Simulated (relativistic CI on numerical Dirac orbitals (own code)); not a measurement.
# One change at a time: Rg¹⁰⁵⁺

Base calculation: Dirac-Coulomb-Breit CI, KLI orbitals optimised for each configuration, model QED (radiative potential, 1s self-energy scaled to tabulated hydrogen-like ionisation energies up to Z = 110 and extrapolated), unscaled Slater integrals.

Configurations in the expansion (outside the closed core 1s2): 2s2.2p2, 2s.2p3, 2p4, 2s2.2p.3s, 2s2.2p.3p, 2s2.2p.3d, 2p3.3s, 2p3.3p, 2s.2p2.3s, 2p3.3d, 2s2.2p.4s, 2s.2p2.3p, 2s2.2p.4p, 2s2.3s2, 2s2.2p.4d, 2s.2p2.3d, 2s2.2p.4f, 2s2.3s.3p, 2s2.3s.3d, 2s2.2p.5s, 2s2.3p2, 2s2.2p.5p, 2s2.2p.5d, 2s2.2p.5f, 2s2.2p.5g, 2s2.3p.3d, 2s2.3d2, 2s.2p.3s2, 2s.2p2.4s, 2s.2p2.4p, 2s.2p.3s.3p, 2s.2p2.4d, 2s.2p2.4f, 2s.2p.3s.3d, 2s.2p.3p2, 2s.2p.3p.3d. Levels of other configurations are missing.

Variants: (1) P86 correlation estimate; (2) only the first 3 configurations. Shifts of the energy above 2s2.2p2 3P_0, in eV, for the lowest level and the first level of each name with at least 55 % of one term (blank where a level changes its place among those of its configuration and J or its character, or is not in the variant):

```csv
Level,Base,Δ(1),Δ(2)
2s2.2p2 3P_0,0.0,0.0,0.0
2s2.2p2 3P_1,10672.4,0.0,-4.1
2s2.2p2 1D_2,10681.6,0.0,-4.1
2s2.2p2 3P_2,21482.7,0.0,-5.6
2s2.2p2 1S_0,21602.1,0.0,-5.8
2s.2p3 3D°_3,21926.5,-0.2,-5.6
2s.2p3 3P°_0,22084.8,-0.2,-5.3
2s.2p3 1D°_2,22117.4,-0.2,-4.9
2s.2p3 3P°_1,22124.8,-0.2,-5.2
2p4 3P_2,22712.7,-0.3,-4.2
2p4 1S_0,22833.9,-0.3,-3.9
2s2.2p.3s 3P°_0,29684.8,+1.3,
2s2.2p.3s 3P°_1,29686.2,+1.3,
2s2.2p.3p 3D_1,29829.5,+1.3,
```

At this charge energies of transitions that change n are usually good to better than 1 %, and those within a shell (Δn = 0) to a few per cent.

Ionisation energy from the two ground configurations alone: base 51109.6 eV.

LS names give the leading component of a level, which can be under half, so a name can repeat, a term be missing and a line seem to break the LS rules.

Run times: 3 timed runs behind this needed 0.09 to 3.1 s of wall time each, on one thread (processor not recorded).
